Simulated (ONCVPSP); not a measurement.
# PBE ONCV dataset for Tb (Z = 65), scalar-relativistic all-electron reference.

ONCVPSP 4.0.1 was run on this input:

```
# ATOM AND REFERENCE CONFIGURATION
# atsym  z   nc   nv     iexc    psfile
  Tb 65.00   11    2        4      upf
#
#   n    l    f
    1    0    2.00
    2    0    2.00
    2    1    6.00
    3    0    2.00
    3    1    6.00
    3    2   10.00
    4    0    2.00
    4    1    6.00
    4    2   10.00
    5    0    2.00
    5    1    6.00
    4    3    9.00
    6    0    1.00
#
# PSEUDOPOTENTIAL AND OPTIMIZATION
# lmax
    3
#
#   l,   rc,      ep,       ncon, nbas, qcut
    0    3.45    0.00    5    8    1.50
    1    3.00    0.12    5    8    2.20
    2    2.65    0.21    4    8    3.90
    3    0.95    0.00    4    9   17.60
#
# LOCAL POTENTIAL
# lloc, lpopt,  rc(5),   dvloc0
    4    5    0.90    0.00
#
# VANDERBILT-KLEINMAN-BYLANDER PROJECTORs
# l, nproj, debl
    0    2    1.60
    1    2    2.70
    2    1    1.80
    3    1    3.30
#
# MODEL CORE CHARGE
# icmod, fcfact, rcfact
    3    3.25    1.25
#
# LOG DERIVATIVE ANALYSIS
# epsh1, epsh2, depsh
   -2.00    5.00    0.02
#
# OUTPUT GRID
# rlmax, drl
    6.00    0.01
#
# TEST CONFIGURATIONS
# ncnf
    4
# nvcnf
#   n    l    f
    2
    4    3    9.00
    6    0    2.00
#
    2
    4    3    9.00
    6    0    0.00
#
    2
    4    3    8.00
    6    0    0.00
#
    3
    4    3    9.00
    6    0    0.00
    6    1    1.00
#
```

Command:

```bash
oncvpsp.x < Tb.dat > Tb.out
```

Output (shortened: citation, most of the input echo, consistency checks and plot data are left out):

```
[... start of the log left out ...]
   4   3       -0.344675       -0.326693    429.60

 Testing for highly-localized positive-energy ghosts
       l    <radius>/rc     E Basis Diag.   E Cutoff

       1        0.579572        2.421964     32.98  WARNING - GHOST(+)

       1        0.683378       19.030162     32.98  WARNING - GHOST(+)

       2        0.893319        2.645077     37.31  WARNING - GHOST(+)

Test configuration 0

   n   l     f        eae           eps        diff
   1   0  2.0000-1906.13748793
   2   0  2.0000 -316.16875498
   2   1  6.0000 -280.94768282
   3   0  2.0000  -70.30461304
   3   1  6.0000  -59.44467714
   3   2 10.0000  -45.30430578
   4   0  2.0000  -14.11037391
   4   1  6.0000  -10.53598553
   4   2 10.0000   -5.63216376
   5   0  2.0000   -1.98082257
   5   1  6.0000   -1.14769798
   4   3  9.0000   -0.34474745   -0.34467455    7.29D-05
   6   0  1.0000   -0.32115962   -0.32115990   -2.74D-07

    Total energies and differences
      AE_ref= -1.17087145D+04  AE_tst= -1.17087145D+04  dif=  0.00D+00
      PS_ref= -4.57594569D+01  PS_tst= -4.57594569D+01  dif=  2.70D-13
      PSP excitation error= -2.70D-13

Test configuration 1

sratom123: lschfb convergence ERROR n,l,iter=   4   3   4
```

The run stopped because the all-electron bound-state solver failed for one shell.

The run took about 2.6 s on one core of a shared server CPU.
